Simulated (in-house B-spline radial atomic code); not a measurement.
Configurations of Pu²⁺, with energies counted from [Rn] (5f5/2)6. Method: Dirac-Hartree-Fock, average of each configuration as written, Fermi nucleus of rms radius 5.8948 fm. Calculated with an all-electron radial atomic-structure program (B-spline basis). Energies include first-order Breit, QED and recoil terms.

Occupations are held fixed; configurations that lie above the ionisation limit could autoionise.

```json
{"configuration": "[Rn] (5f5/2)5 (5f7/2)1", "E - E(ref) (eV)": "2.3492", "highest orbital": "5f7/2", "its <r> (bohr)": "1.408"}
{"configuration": "[Rn] (5f5/2)2 (5f7/2)4", "E - E(ref) (eV)": "6.3718", "highest orbital": "5f7/2", "its <r> (bohr)": "1.38"}
{"configuration": "[Xe] 4f14 5d10 (5f5/2)4 (5f7/2)2 6s2 (6p1/2)1 (6p3/2)4 10s1", "E - E(ref) (eV)": "48.686", "highest orbital": "10s1/2", "its <r> (bohr)": "16.2"}
{"configuration": "[Xe] 4f14 (5d3/2)3 (5d5/2)6 (5f5/2)1 (5f7/2)5 6s2 6p6 (9g9/2)1", "E - E(ref) (eV)": "138.15", "highest orbital": "9g9/2", "its <r> (bohr)": "37.06"}
```

Problem. Order these further configurations by energy, lowest first.
A. [Xe] 4f14 5d10 (5f5/2)2 (5f7/2)4 6s2 (6p1/2)2 (6p3/2)3 8s1
B. [Xe] 4f14 5d10 (5f5/2)3 (5f7/2)3 6s2 (6p1/2)1 (6p3/2)4 (9d5/2)1
C. [Xe] 4f14 (5d3/2)3 (5d5/2)6 (5f5/2)5 (5f7/2)1 6s2 6p6 9s1
D. [Xe] 4f14 (5d3/2)3 (5d5/2)6 (5f5/2)1 (5f7/2)5 6s2 6p6 (8g7/2)1
E. [Rn] (5f5/2)4 (5f7/2)2

Solution. E (4.1982 eV), A (34.817 eV), B (49.983 eV), C (133.88 eV), D (137.75 eV).

Timing: 10 timed runs behind this took 1.6 to 6.3 s of wall time each (median 1.7 s), on one thread (processor not recorded).
